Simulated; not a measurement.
The numbers below are computed, except where a source is named.
All-electron atom: Es V in [Rn] 5f9. Code: a radial shooting solver on a logarithmic mesh with Libxc functionals. Model: Dirac Kohn-Sham, Slater X-alpha with alpha = 0.667, spin-unpolarised, spherical densities, finite nucleus; open shells fill j = l - 1/2 first; Fermi nuclear charge, rms radius 5.85 fm (estimated from 0.836 A^(1/3) + 0.57 fm).

Normalised radial functions P(r) = r R(r) (large component), r in bohr:

r,5d5/2,5f5/2
0.002188,0.0002,0.0000
0.002527,0.0003,0.0000
0.002919,0.0005,0.0000
0.003398,0.0007,0.0000
0.003924,0.0011,0.0000
0.004532,0.0016,0.0000
0.005234,0.0024,0.0000
0.006093,0.0036,0.0000
0.007037,0.0053,0.0001
0.008126,0.0077,0.0001
0.009385,0.0113,0.0002
0.01093,0.0167,0.0004
0.01262,0.0241,0.0006
0.01457,0.0344,0.0010
0.01683,0.0487,0.0016
0.01959,0.0694,0.0027
0.02263,0.0957,0.0043
0.02613,0.1301,0.0069
0.03042,0.1763,0.0111
0.03513,0.2303,0.0174
0.04057,0.2934,0.0269
0.04686,0.3631,0.0409
0.05455,0.4377,0.0624
0.063,0.4995,0.0912
0.07276,0.5395,0.1302
0.08403,0.5415,0.1810
0.09782,0.4840,0.2477
0.113,0.3599,0.3216
0.1305,0.1658,0.4010
0.1519,-0.0994,0.4806
0.1754,-0.3713,0.5383
0.2026,-0.6089,0.5620
0.234,-0.7499,0.5352
0.2724,-0.7345,0.4377
0.3145,-0.5372,0.2751
0.3633,-0.1791,0.0511
0.4195,0.2779,-0.2144
0.4884,0.7640,-0.5053
0.564,1.1252,-0.7527
0.6514,1.3174,-0.9386
0.7523,1.3202,-1.0418
0.8758,1.1531,-1.0560
1.011,0.9018,-0.9915
1.168,0.6318,-0.8726
1.36,0.3848,-0.7151
1.57,0.2135,-0.5582
1.814,0.1045,-0.4109
2.095,0.0445,-0.2836
2.438,0.0152,-0.1770
2.816,0.0046,-0.1037
3.252,0.0011,-0.0549
3.756,0.0002,-0.0258
4.373,0.0000,-0.0100
5.05,0.0000,-0.0034

5d5/2: eigenvalue -170.95 eV, 2 radial nodes at r = 0.144, 0.385 bohr, <r> = 0.767 bohr, 90 % of the charge inside 1.11 bohr. 5f5/2: eigenvalue -49.218 eV, 1 radial node at r = 0.374 bohr, <r> = 1.05 bohr, 90 % of the charge inside 1.64 bohr.

The calculation behind this needed 0.18 s (wall time) on one thread (processor not recorded).
